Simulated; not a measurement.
Reactions of `[GeH3][SiH2][GeH3]`.

Computed with an electronic-structure code on PBE0-D4/def2-TZVP structures; ΔE is electronic, products minus reactants. CCSD(T)/CBS adds triple-zeta CCSD(T) − MP2 to the extrapolated MP2 energy (def2 sets, frozen cores). This one scheme is used for every species. DFT in def2-TZVPP. B3LYP here is the variant with VWN-RPA as its local correlation; programs differ in this. Elements past krypton have def2 core potentials. For Ge, Sn outer-core shells are correlated without core-valence functions, which leaves a few kJ/mol of doubt a bond. Scalar relativity is left out up to krypton. Each species was taken in one conformer, which may not be the lowest.

```
                                                                                            reaction  MP2/CBS(def2) (kJ/mol)  CCSD/CBS(def2) (kJ/mol)  B3LYP-D4 (kJ/mol)  CCSD(T)/CBS(def2) (kJ/mol)
`[GeH3][SiH2][GeH3]` + `[OH][GeH]([GeH3])[GeH3]` → `[OH][Ge]([GeH3])([GeH3])[GeH3]` + `[SiH3][GeH3]`                     -21                      -16                -19                         -17
                                  `[GeH3][SiH2][GeH3]` + `C=CF` → `F/C=[CH]/[GeH3]` + `[SiH3][GeH3]`                      26                       30                 33                          30
             `[GeH3][SiH2][GeH3]` + `C[S][SnH]([F])[Cl]` → `[F][SnH]([Cl])[GeH3]` + `CS[SiH2][GeH3]`                     -21                      -20                -22                         -18
                          `[GeH3][SiH2][GeH3]` + `F[SiH]1CS1` → `F[Si]1([GeH3])CS1` + `[SiH3][GeH3]`                       2                        2                 -1                           2
                                             `[GeH3][SiH2][GeH3]` + `C#C` → `C#C[SiH2][GeH3]` + GeH₄                     -17                      -12                -15                         -12
```

Largest T1 diagnostic: 0.013, for `C#C`.

Wall-clock times of runs on species here (4 to 15 atoms): PBE0-D4/def2-TZVPP single point (14 runs), 0.4 to 28 s each on 2 to 4 threads, plus one NVIDIA H100 GPU for one of the runs; PBE0-D4/def2-TZVP vibrational analysis (11 runs), 6 s to 2.5 min each on 2 to 4 threads, plus one NVIDIA H100 GPU for one of the runs. They ran on various AMD EPYC, Arm Neoverse and Intel Xeon processors (where recorded). Some hosts and some GPUs were shared, and the program was a development build.
